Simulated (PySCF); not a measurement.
I$_{2}$Sn, singlet, at a GFN2-xTB geometry (such geometries of metal compounds can be far from the true shape) (core potentials on I, Sn).

PySCF was given this input:
```python
from pyscf import gto, scf, dft, solvent

mol = gto.Mole()
mol.atom = '''
    Sn    0.033053    0.016074    1.154150
    I     1.080504   -1.849029   -0.550154
    I    -1.111687    1.833865   -0.538666
'''
mol.basis = 'def2-svp'
mol.ecp = {'I': 'def2-svp', 'Sn': 'def2-svp'}
mol.charge = 0
mol.spin = 0
mol.verbose = 3
mol.build()

mf = dft.RKS(mol)
mf.xc = 'pbe0'
mf = mf.PCM()
mf.with_solvent.method = 'IEF-PCM'
mf.with_solvent.eps = 4.7113
mf.kernel()
```

Problem. What does this run give for the Mulliken (on the basis functions themselves) charges in atom order, HOMO energy?

Solution. 
```
Item                                                                                      Result
------------------------------------------------------------------  ----------------------------
Mulliken (on the basis functions themselves) charges in atom order  Sn1 0.60, I2 -0.30, I3 -0.30
HOMO energy                                                                             -7.08 eV
```
